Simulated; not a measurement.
Values are calculated unless marked as measured or tabulated.
At+, 84 electrons, occupied as [Hg] 6p4.

Code: a radial shooting solver on a logarithmic mesh with Libxc functionals. Model: scalar-relativistic Kohn-Sham, PBE, spin-polarised, spherical densities, point nucleus; open shells are filled with parallel spins first (spin-orbit coupling, left out, can overturn this in heavy ions).

Energy parts (eV):
| part | energy |
|---|---|
| total | -622258.17 |
| kinetic | 711412.08 |
| electron-nucleus | -1558979.34 |
| Hartree | 236489.74 |
| exchange-correlation | -11180.65 |

Orbitals (lengths in bohr, moments of r in powers of bohr; r(90%) holds 90 % of the orbital's charge):
orbital  occ.  eigenvalue (eV)      <r^2>      <r>  r(90%)
1s up       1        -95953.87  0.0003248  0.01528  0.0281
1s down     1        -95953.83  0.0003248  0.01528  0.0281
2s up       1        -17402.49   0.004905  0.06428   0.100
2s down     1        -17402.48   0.004905  0.06428   0.100
2p up       3        -14796.45   0.004237  0.05883  0.0961
2p down     3        -14796.42   0.004237  0.05883  0.0961
3s up       1        -4252.781    0.03148   0.1659   0.243
3s down     1        -4252.758    0.03148   0.1659   0.243
3p up       3        -3513.724    0.03294   0.1685   0.252
3p down     3        -3513.698    0.03294   0.1685   0.252
3d up       5        -2795.946    0.02731   0.1528   0.237
3d down     5        -2795.921    0.02731   0.1528   0.237
4s up       1        -1008.533     0.1488   0.3632   0.520
4s down     1        -1008.494     0.1488   0.3632   0.520
4p up       3        -766.5939     0.1713   0.3884   0.562
4p down     3        -766.5523     0.1713   0.3884   0.562
4d up       5        -497.6661     0.1903   0.4064   0.603
4d down     5        -497.6192     0.1903   0.4064   0.603
4f up       7        -203.4713     0.2071   0.4177   0.657
4f down     7        -203.4186     0.2071   0.4177   0.657
5s up       1        -195.5121     0.6956   0.7885    1.12
5s down     1        -195.3990     0.6955   0.7885    1.12
5p up       3        -125.8077     0.9014   0.8951    1.28
5p down     3        -125.6980     0.9003   0.8947    1.28
5d up       5         -48.6340      1.449    1.123    1.67
5d down     5         -48.3855      1.433    1.118    1.66
6s up       1         -28.3743      4.163    1.926    2.77
6s down     1         -27.1726      4.118    1.914    2.76
6p up       3         -15.0500      6.872    2.465    3.61
6p down     1         -13.6798      7.042    2.489    3.67

The highest occupied level is 6p down at -13.680 eV. For comparison, the ionisation energy in NIST's Atomic Spectra Database is 17.88 eV (semi-empirical). In exact Kohn-Sham theory the highest level is minus the ionisation energy, but local and semilocal functionals leave it too shallow, through self-interaction and a potential that decays too fast; potentials with the right tail come closer.

Timing: the run behind this needed 0.32 s of wall time on one thread (processor not recorded).
